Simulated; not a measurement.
Saddle point of CH6OSSi, closed shell (CH₆OSSi ([CH3][O][SiH2][SH]) → CH₄OSi ([CH2]1[O][SiH2]1) + H₂S; bonds formed: Si1–C4, S2–H5; bonds broken: Si1–S2, C4–H5), PBE0-D4/def2-TZVP structure:

```csv
atom,x (Å),y (Å),z (Å)
Si1,-0.2882,0.9297,-0.0024
S2,2.1436,0.1297,0.1431
O3,-1.7839,0.2475,-0.2366
C4,-0.8540,-0.8653,-0.3794
H5,0.7055,-0.5601,-0.1690
H6,-0.2124,1.4827,1.3614
H7,0.0865,1.7716,-1.1512
H8,2.0438,-0.2214,1.4352
H9,-0.9947,-1.6299,0.3856
H10,-0.8460,-1.2843,-1.3866
```

Energies are electronic, without zero-point energy. Barriers and step energies count from the start structure reached by relaxing down the imaginary mode; all methods use the PBE0-D4 structures, on which another method's saddle can fall below an end. Basis: def2-TZVPP, with def2-QZVPP for the basis limit; cores frozen in the correlated methods. B3LYP uses VWN-RPA correlation. Extrapolation: Hartree–Fock as exp(−7.88 √X), correlation as X^−2.97.

| method | barrier (kcal/mol) | step energy (kcal/mol) |
| --- | --- | --- |
| SPW92 | 66.31 | 55.93 |
| PBE-D4 | 69.41 | 53.82 |
| BLYP-D4 | 75.15 | 54.71 |
| r2SCAN-D4 | 74.53 | 57.07 |
| B97M-V | 78.57 | 56.95 |
| PBE0-D4 | 76.08 | 57.55 |
| B3LYP-D4 | 80.33 | 57.75 |
| r2SCAN0-D4 | ? | 59.51 |
| BHLYP-D4 | 88.52 | 62.02 |
| CAM-B3LYP-D4 | 83.75 | 58.99 |
| wB97X-V | 82.52 | 58.02 |
| wB97M-V | 80.97 | 57.03 |
| B2PLYP | 81.69 | 57.86 |
| PBE-QIDH | ? | 59.62 |
| RPA on PBE | ? | 55.28 |
| HF | 102.01 | 64.85 |
| MP2 | 80.57 | 58.39 |
| CCSD | 86.02 | 58.61 |
| CCSD(T) | 82.24 | 57.52 |

(1) Fill in the withheld barriers. (Judge from chemistry; the value comes from the calculation.)

T1 diagnostic: at most 0.014.

Results:

(1) By the calculation: RPA on PBE 80.45; PBE-QIDH 80.82; r2SCAN0-D4 79.21 kcal/mol. Each is the energy of the saddle less that of the start structure, by the same method.

For comparison, the barrier by CCSD(T) at an estimated basis limit (MP2 extrapolated from triple and quadruple zeta, plus CCSD(T) − MP2 in triple zeta) is 81.47 kcal/mol.

Labels in which every atom is bracketed show which atoms are joined, not bond orders.

For scale, one of the runs: CCSD(T)/def2-TZVPP, 230 basis functions, launched by `dft run in.yaml --threads 4 --pin off --events-out ev --progress --plain --max-ram 9574MiB`. Time: 57 s of wall clock on 4 CPU threads of an Arm Neoverse V2; the host was shared. Peak host memory: 3.7 GiB.
